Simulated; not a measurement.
A set of 12 reactions (group exchange), with CCSD(T)/CBS values in kJ/mol:

| reaction | ΔE |
| --- | --- |
| `O[SiH2][AlH][Cl]` + `C#C[SiH2]O` → `O[SiH2]C#C[SiH2]O` + `[AlH2][Cl]` | -48.6 |
| `[Cl][InH][Cl]` + `CCCCCCl` → `C[CH2][In]([Cl])[Cl]` + `CCCCl` | -28.0 |
| `F[SiH2]C(F)S` + `C[SiH3]` → `C[SiH2][SiH2]F` + `FCS` | -3.6 |
| `F[SiH2]NC[SiH3]` + `N=C1OCO1` → `N=C1OC([SiH3])O1` + `CN[SiH2]F` | 1.2 |
| `C/C=N\C[TeH]` + `CC[SiH3]` → `CC([SiH3])[TeH]` + `C/C=N/C` | -15.6 |
| `CBCCO` + `O[SiH2]S` → `CB[SiH](O)S` + `CCO` | 31.4 |
| `C=CSC[SiH3]` + CH₄ → `C=CSCC` + SiH₄ | 33.2 |
| `C=C(Br)BC` + `OB([SiH3])Cl` → `CBB([SiH3])Cl` + `C=C(O)Br` | 255.3 |
| `OB(O)c1ccsc1` + `O=CF` → `O=CB(O)O` + `Fc1ccsc1` | 112.6 |
| `CN[SiH](N)[SiH3]` + `CCl` → `N[SiH]([SiH3])CCl` + CH₃NH₂ | 61.8 |
| `C[SiH2]OC(F)(F)F` + `F[SiH2]Cl` → `F[SiH](Cl)C(F)(F)F` + `C[SiH2]O` | 17.9 |
| `B[SiH]([SiH3])Cl` + `FBO[SiH3]` → `FBO[SiH2][SiH3]` + `B[SiH2]Cl` | 10.5 |

Gas-phase electronic energies from the program, PBE0-D4/def2-TZVP geometries. CBS: MP2 limit from def2 TZ/QZ plus the TZ coupled-cluster correction, frozen cores. This one scheme is used for every species. Double bonds are as drawn, so ΔE can hold a change between cis and trans. Functionals use def2-TZVPP. B3LYP here is the variant with VWN-RPA as its local correlation; programs differ in this. def2 core potentials past Kr. For Br, In, Te outer-core shells are correlated without core-valence functions, which leaves a few kJ/mol of doubt a bond. Scalar relativity is left out up to krypton. Each species was taken in one conformer, which may not be the lowest. Close contacts that the SMILES don't draw, and that count in the energies: S···B 2.13 Å in `CB[SiH](O)S`.

Q: Give the mean, mean absolute and largest difference (level minus CCSD(T)/CBS, kJ/mol) for: r2SCAN-D4, PBE0-D4, B3LYP-D4, ωB97X-V, ωB97M-V, PBE, PBE0, MP2/def2-TZVPP, SCS-MP2/def2-TZVPP, CCSD/def2-TZVPP, HF/def2-QZVPP, MP2/def2-QZVPP, SCS-MP2/def2-QZVPP, HF/CBS(def2). (Estimate.)

A: the program gave:
```tsv
level	mean	mean absolute	largest
r2SCAN-D4	-0.4	4.2	-13.3
PBE0-D4	-1.4	6.0	-17.1
B3LYP-D4	-0.4	2.2	-8.7
ωB97X-V	0.2	4.3	-12.7
ωB97M-V	0.9	2.9	7.7
PBE	-4.5	8.2	-25.1
PBE0	-1.7	6.0	-17.6
MP2/def2-TZVPP	1.3	4.7	14.0
SCS-MP2/def2-TZVPP	1.1	3.6	-11.2
CCSD/def2-TZVPP	1.3	3.0	8.7
HF/def2-QZVPP	6.5	12.1	55.2
MP2/def2-QZVPP	1.0	4.4	12.9
SCS-MP2/def2-QZVPP	0.9	3.3	-10.7
HF/CBS(def2)	6.5	12.1	55.4
```

The largest T1 diagnostic in the set is 0.016, for `O=CF` (customary mark 0.02).

CCSD(T)/CBS is a level of theory with its own doubt, and the functionals carry their triple-zeta basis error, so these figures describe this set and don't rank the functionals.

Wall-clock times of runs on species here (4 to 17 atoms): PBE0-D4/def2-TZVPP single point (48 runs), 0.25 to 21 s each on 2 to 4 threads, plus one NVIDIA H100 GPU for 5 of the runs; B97M-V/def2-TZVPP single point (35 runs), 1 to 36 s each on 2 to 4 threads, plus one NVIDIA H100 GPU for 2 of the runs; MP2/def2-QZVPP single point (39 runs), 4.9 s to 1.7 min each on 2 to 4 threads, plus one NVIDIA H100 GPU for 6 of the runs; PBE0-D4/def2-TZVP vibrational analysis (33 runs), 1.7 s to 4.1 min each on 2 to 4 threads, plus one NVIDIA H100 GPU for 2 of the runs. They ran on various AMD EPYC, Arm Neoverse and Intel Xeon processors (where recorded). Some hosts and some GPUs were shared, and the program was a development build.
